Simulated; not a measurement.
CH5ClSi2, SMILES `ClC1[SiH2][SiH2]1`, relaxed with RKS PBE0-D4/def2-TZVP from a PBE-D4/def2-SVP geometry. The force threshold is 0.005 eV/Å; the program also tests the step.

Total charge 0; spin multiplicity 1.

Start:

```xyz
9

Cl    2.175    1.281    0.314
C     0.481    0.724    0.578
Si    0.328   -1.125    1.268
Si   -0.332   -0.007   -0.932
H    -0.093    1.483    1.139
H    -1.207   -0.937    1.406
H    -0.025   -1.551   -0.432
H     0.475   -0.027   -2.192
H    -1.801    0.159   -1.149
```

**Question.** By how much does the energy fall, and how many steps does the optimiser take? (Best estimate.)

**Answer.** Computed: 0.93 kcal/mol, in 7 steps, 1 of them rejected.

**Question.** Which bonds change most? (Best estimate.)

**Answer.** The program gave: Si4–H7 from 1.652 to 1.613 Å; C2–Si3 from 1.979 to 1.951 Å; Si3–Si4 from 2.554 to 2.529 Å; Cl1–C2 from 1.803 to 1.779 Å.

**Question.** Give the relaxed structure. (Best estimate.)

**Answer.** The calculation gave: 
```xyz
9

Cl    2.140    1.289    0.314
C     0.477    0.708    0.569
Si    0.338   -1.110    1.263
Si   -0.322   -0.024   -0.923
H    -0.098    1.449    1.116
H    -1.176   -0.925    1.399
H    -0.071   -1.540   -0.433
H     0.480   -0.023   -2.164
H    -1.769    0.175   -1.141
```

Wall times of runs on this molecule (9 atoms): PBE0-D4/def2-SVP single point, 1.7 s; PBE0-D4/def2-TZVP relaxation, 42 s; PBE0-D4/def2-TZVP vibrational analysis, 2.9 min. They ran on 2 threads of Arm Neoverse V1. The hosts were shared, and the program was a development build.
